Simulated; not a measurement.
Reactions of `[Cl][GeH2][SeH]`.

Computed with an electronic-structure code on PBE0-D4/def2-TZVP structures; ΔE is electronic, products minus reactants. CCSD(T)/CBS adds triple-zeta CCSD(T) − MP2 to the extrapolated MP2 energy (def2 sets, frozen cores). Functionals use def2-TZVPP. B3LYP here is the variant with VWN-RPA as its local correlation; programs differ in this. Elements past krypton have def2 core potentials. For Br, Ge, Sc, Se, Sn outer-core shells are correlated without core-valence functions, which leaves a few kJ/mol of doubt a bond. Scalar relativity is left out up to krypton. One conformer a species, not always the lowest. Close contacts that the SMILES don't draw, and that count in the energies: Br···B 2.47 Å in `CBCBr`; Se···B 2.35 Å in `CBC[SeH]`.

```
                                                                           reaction  B3LYP-D4 (kcal/mol)  ωB97M-V (kcal/mol)
  `[Cl][GeH2][SeH]` + `OC(F)([SiH3])CF` → `OC(F)([SiH3])[SeH]` + `F[CH2][GeH2][Cl]`                 27.1                28.0
               `[Cl][GeH2][SeH]` + `CN[SiH2]Cl` → `C[N]([SiH2]Cl)[GeH2][Cl]` + H₂Se                  8.6                 8.2
`[Cl][GeH2][SeH]` + `[CH3][Sc]([F])[Cl]` → `[CH3][GeH2][SeH]` + `[F][Sc]([Cl])[Cl]`                -36.3               -35.9
              `[Cl][GeH2][SeH]` + `[CH3][GeH3]` → `[CH3][GeH2][SeH]` + `[Cl][GeH3]`                 -1.3                -1.5
    `[Cl][GeH2][SeH]` + `[CH3][SnH2][CH3]` → `[CH3][GeH2][Cl]` + `[CH3][SnH2][SeH]`                 -9.7                -9.8
              `[Cl][GeH2][SeH]` + `BCC1CC=N1` → `[SeH]C1CC=N1` + `B[CH2][GeH2][Cl]`                 13.4                13.5
                        `[Cl][GeH2][SeH]` + `CBCBr` → `CBC[SeH]` + `[Cl][GeH2][Br]`                -10.8               -11.5
       `[Cl][GeH2][SeH]` + `O[SiH]1N=C1Cl` → `[Cl][GeH]([Cl])[SeH]` + `O[SiH]1C=N1`                -24.0               -25.2
              `[Cl][GeH2][SeH]` + `[CH3][SnH3]` → `[CH3][SnH2][SeH]` + `[Cl][GeH3]`                 -6.2                -6.1
   `[Cl][GeH2][SeH]` + `[SiH3]N[SiH2]Cl` → `Cl[SiH2][NH][GeH2][Cl]` + `[SiH3][SeH]`                  7.2                 6.6
```

Task: Give the CCSD(T)/CBS values in the same order. (Best estimate.)

Result: the program gave: 27.5, 7.2, -36.8, -1.6, -10.4, 12.1, -11.2, -25.4, -7.8, 5.6 kcal/mol.

Largest T1 diagnostic: 0.015, for `[F][Sc]([Cl])[Cl]`.

Wall times of runs on species here (3 to 14 atoms): PBE0-D4/def2-TZVPP single point (28 runs), 0.56 to 6.5 s each on 2 to 4 threads, plus one NVIDIA H100 GPU for 2 of the runs; B97M-V/def2-TZVPP single point (22 runs), 2.3 to 16 s each on 2 to 4 threads; PBE0-D4/def2-TZVP relaxation (28 runs), 3.7 to 80 s each on 2 to 4 threads, plus one NVIDIA H100 GPU for 2 of the runs; PBE0-D4/def2-TZVP vibrational analysis (22 runs), 4.5 s to 11 min each on 2 to 4 threads. They ran on various AMD EPYC, Arm Neoverse and Intel Xeon processors (where recorded). Some hosts and some GPUs were shared with other jobs. The program was a development build.
